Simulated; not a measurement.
Calculated with a radial shooting solver on a logarithmic mesh with Libxc functionals: scalar-relativistic Kohn-Sham, LDA (Slater exchange, VWN5 correlation), spin-unpolarised, spherical densities, finite nucleus; Fermi nuclear charge, rms radius of each element as measured or else 0.836 A^(1/3) + 0.57 fm. Response by self-consistent Sternheimer equations with the Hartree and adiabatic LDA kernel, the relativistic mass of each level held fixed and spin-orbit coupling left out. For heavy and open-shell atoms this level of theory can miss by tens of per cent. Rank Lr, Pm+, Xe2+, F2+, In+, Cu, Th+ (NIST ground configurations) by static dipole polarisability, largest first.

Answer. Lr 181.7, Th+ 81.92, Pm+ 78.96, Cu 39.18, In+ 22.76, Xe2+ 12.76, F2+ 1.175 bohr^3.

Cost: 7 timed runs behind this needed 0.2 to 1.9 s of wall time each (median 0.93 s), on one thread (processor not recorded).
